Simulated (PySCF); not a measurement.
Calculation: B3LYP-D3(BJ)/def2-TZVP // TPSS-D3(BJ)/def2-SVP in PySCF 2.14.0. Isolated molecules, 0 K electronic values unless said otherwise. B3LYP has the VWN-RPA correlation part, as in Gaussian. 

Reference species: [Cu(CO)(H)] (neutral, multiplicity 1).

The HOMO comes out as -6.91 eV and the charge on the central atom (Mulliken) comes out as -0.25 e. The coordination number is 2.

Changed species: [Cu(CO)(CN)] (L = CO, X = CN; the reference has L = CO, X = H).

Q: Give the shifts of the HOMO, charge on the central atom (Mulliken) and coordination number.

A: the HOMO drops by 1.41 eV, to -8.32 eV; the charge on the central atom (Mulliken) goes up by 0.24 e, to -0.01 e; the coordination number stays essentially unchanged.
